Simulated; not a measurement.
Gas-phase reaction R1 + R2 → P1, each structure at its B3LYP-D3(BJ)/def2-TZVP stationary point, reached from a drawn start (curvature not checked).
R1: BrH3Si (SMILES [SiH3]Br), charge 0, multiplicity 1.
P1, BrH6NSi (SMILES Br.N[SiH3]) (charge 0, multiplicity 1):
```tsv
atom	x (Å)	y (Å)	z (Å)
Si	1.0112	0.5032	0.3212
Br	-3.0590	-0.1171	0.5529
H	2.4316	0.4143	-0.0978
H	0.5282	1.8813	0.1058
H	0.8983	0.1034	1.7376
N	-0.0527	-0.5554	-0.5908
H	-0.1600	-0.3537	-1.5774
H	0.0870	-1.5517	-0.4756
H	-1.6845	-0.3243	0.0241
```
R2: NH3 (SMILES N), charge 0, multiplicity 1.

P less R. No zero-point or thermal terms; no spin–orbit coupling. One arrangement of each flexible species, with no search for the lowest. No counterpoise correction.

Cores are frozen in the correlated methods. In cc and def2 sets filled d and f shells under p-block atoms count as core.

Run with Gaussian orbitals. All values are computed, each at the level named.

Total energies in hartree:

| structure | PBE/def2-TZVPPD | PBE0/def2-TZVPPD | CCSD(T)/def2-QZVPPD |
|---|---|---|---|
| R1 | -2864.949683 | -2865.072694 | -2863.574989 |
| P1 | -2921.454088 | -2921.580051 | -2920.059925 |
| R2 | -56.512626 | -56.517238 | -56.494679 |

Q: Work out the reaction energy at each level in kcal/mol (1 hartree = 627.50947 kcal/mol), and say how far PBE/def2-TZVPPD lies from CCSD(T)/def2-QZVPPD.

A: 
- PBE/def2-TZVPPD: (-2921.454088) − (-2864.949683) − (-56.512626) = 0.008221 hartree = 5.16 kcal/mol
- PBE0/def2-TZVPPD: (-2921.580051) − (-2865.072694) − (-56.517238) = 0.009881 hartree = 6.20 kcal/mol
- CCSD(T)/def2-QZVPPD: (-2920.059925) − (-2863.574989) − (-56.494679) = 0.009743 hartree = 6.11 kcal/mol
PBE/def2-TZVPPD less CCSD(T)/def2-QZVPPD: -0.95 kcal/mol. CCSD(T)/def2-QZVPPD is the level counted from, the highest shown, and no exact or measured value.
